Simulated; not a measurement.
Results of a calculation; reference values are marked as such.
Question: Spin polarisation of the 5f11 shell in Es2+. Start: [Rn] 5f(up 5.5, down 5.5); electrons of 5f are moved from spin down to spin up, other shells keep equal spins. Level of theory: scalar-relativistic Kohn-Sham, BLYP, spin-polarised, spherical densities, finite nucleus; Fermi nuclear charge, rms radius of each element as measured or else 0.836 A^(1/3) + 0.57 fm (a radial shooting solver on a logarithmic mesh with Libxc functionals). Estimate the energy gained and the exchange splitting at a moment of 3 Bohr magnetons.

Answer: At moment 3 the spin-polarisation energy is -1.254 eV and the 5f exchange splitting 1.669 eV, that is 0.556 eV per Bohr magneton; E = -I m^2/4 would give I = 0.557 eV.

Time and hardware: two timed runs behind this needed 0.46 s of wall time each, on one thread (processor not recorded).
